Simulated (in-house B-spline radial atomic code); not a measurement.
Spin-orbit splittings of orbital energies (j = l + 1/2 less j = l - 1/2) and ratios of mean radii (lower j over upper j) along the 101-electron series, configuration [Rn] 5f14 6d1. Computed with an all-electron radial atomic-structure program (B-spline basis): Dirac-Hartree-Fock, average of the configuration, finite nuclei.

For ions that NIST doesn't list, the configuration is carried over from the isoelectronic series.

```
  ion    Z  splitting of 6p (eV)  radius ratio of 6p  splitting of 6d (eV)  radius ratio of 6d  splitting of 5f (eV)  radius ratio of 5f
 Db4+  105                25.726             0.83872                1.3767             0.95797                3.5525             0.97309
 Sg5+  106                28.728              0.8418                1.8444             0.95929                3.9145             0.97475
 Bh6+  107                32.004             0.84396                2.3388             0.96033                4.3024             0.97594
 Hs7+  108                     ?                   ?                     ?                   ?                     ?                   ?
 Mt8+  109                39.401             0.84616                3.4142             0.96179                5.1534             0.97747
 Ds9+  110                43.544             0.84646                3.9983             0.96227                5.6166             0.97797
Rg10+  111                48.004             0.84632                4.6151             0.96264                6.1051             0.97835
Cn11+  112                52.796             0.84582                 5.266              0.9629                6.6196             0.97864
Fl13+  114                63.457             0.84388                6.6752              0.9632                7.7287             0.97902
Mc14+  115                     ?                   ?                     ?                   ?                     ?                   ?
Lv15+  116                     ?                   ?                     ?                   ?                     ?                   ?
Ts16+  117                82.486             0.83905                9.0755             0.96322                9.6019             0.97924
Og17+  118                89.746               0.837                9.9568             0.96314                10.285             0.97925
```

(1) Fill in the row of Hs7+.

(2) Fill in the row of Mc14+.

(3) Fill in the row of Lv15+.

(4) With what power of Z does the column «splitting of 6d (eV)» change over this range?

## Answers

(1) splitting of 6p (eV): 35.56; radius ratio of 6p: 0.84536; splitting of 6d (eV): 2.8615; radius ratio of 6d: 0.96115; splitting of 5f (eV): 4.7154; radius ratio of 5f: 0.97681.

(2) splitting of 6p (eV): 69.371; radius ratio of 6p: 0.84251; splitting of 6d (eV): 7.4358; radius ratio of 6d: 0.96326; splitting of 5f (eV): 8.3245; radius ratio of 5f: 0.97913.

(3) splitting of 6p (eV): 75.704; radius ratio of 6p: 0.84089; splitting of 6d (eV): 8.2356; radius ratio of 6d: 0.96326; splitting of 5f (eV): 8.9487; radius ratio of 5f: 0.9792.

(4) A fit of the logarithm of its size against log Z from Z = 105 to 118 has slope 16.13. An unscreened hydrogenic electron would give 4 at low Z; screening makes the apparent power larger near the neutral end, and relativity raises it again at high Z.

Timing: 13 timed runs behind this needed 0.91 to 2.8 s of wall time each (median 1.8 s), on one thread (processor not recorded).
